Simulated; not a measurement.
`C[CH](O)[GaH2]` + `[CH3][SnH3]` → `[CH3][SnH2][GaH2]` + `CCO` at 700 K and 1 bar (formal exchange of groups at a Ga–C bond).

Calculated with an electronic-structure code (gas phase, PBE0-D4/def2-TZVP geometries, no zero-point term in ΔE). CBS: MP2 limit from def2 TZ/QZ plus the TZ coupled-cluster correction, frozen cores. Elements past krypton have def2 core potentials. For Ga, Sn outer-core shells are correlated without core-valence functions, which leaves a few kJ/mol of doubt a bond. Scalar relativity is left out up to krypton. Each species was taken in one conformer, which may not be the lowest. Close contacts that the SMILES don't draw, and that count in the energies: Ga···O 2.32 Å in `C[CH](O)[GaH2]`.

| species | CCSD(T)/CBS energy (Eh) | H − E (kJ/mol) | S (J/(mol·K)) |
| --- | --- | --- | --- |
| `C[CH](O)[GaH2]` | -2079.39695 | 292.9 | 448.7 |
| `[CH3][SnH3]` | -255.66383 | 202.9 | 368.5 |
| `[CH3][SnH2][GaH2]` | -2180.20945 | 244.1 | 498.6 |
| `CCO` | -154.88256 | 262.0 | 346.5 |

H − E and S are ideal-gas, rigid-rotor, harmonic terms from PBE0-D4/def2-TZVP, for one conformer and one mirror image of each species. 1 Eh = 2625.50 kJ/mol, R = 8.31446 J/(mol·K).

Question: By hand: ΔE, ΔH, ΔS and ΔG.

Answer: ΔE = (-2180.20945) + (-154.88256) − (-2079.39695) − (-255.66383) = -0.03123 Eh = -82.0 kJ/mol. Δ(H − E) = 244.1 + 262.0 − 292.9 − 202.9 = 10.3, so ΔH = -71.7 kJ/mol. ΔS = 498.6 + 346.5 − 448.7 − 368.5 = 27.9 J/(mol·K). ΔG = -71.7 − 700 × (27.9)/1000 = -91.2 kJ/mol.

Question: By hand: the equilibrium constant, and the temperature at which ΔG would vanish if ΔH and ΔS stayed fixed.

Answer: log₁₀ K = −ΔG/(RT ln 10) = 6.8. ΔH and −TΔS have one sign here, so there is no such temperature.

ΔH outweighs TΔS. A doubt of 5 kJ/mol in ΔE shifts log₁₀ K by 0.4 here. Other conformers and mirror images would add mixing entropy, several J/(mol·K) or more a flexible species. Modes under 60 cm⁻¹, often nearly free rotors, make the harmonic entropy too high. These are equilibria of isolated gas molecules and say nothing of rates. Largest T1 diagnostic: 0.013 (customary marks: 0.02 for closed shells, 0.045 for open ones).

Wall times of runs on species here (8 to 11 atoms): PBE0-D4/def2-TZVP relaxation (4 runs), 4.8 s to 3.3 min each on 2 threads, plus one NVIDIA H100 GPU for one of the runs; PBE0-D4/def2-TZVP vibrational analysis (4 runs), 30 s to 4.2 min each on 2 threads, plus one NVIDIA H100 GPU for one of the runs. They ran on AMD EPYC 7R13 or Arm Neoverse V1 (where recorded). Some hosts and some GPUs were shared, so the times are rough. The program was a development build.
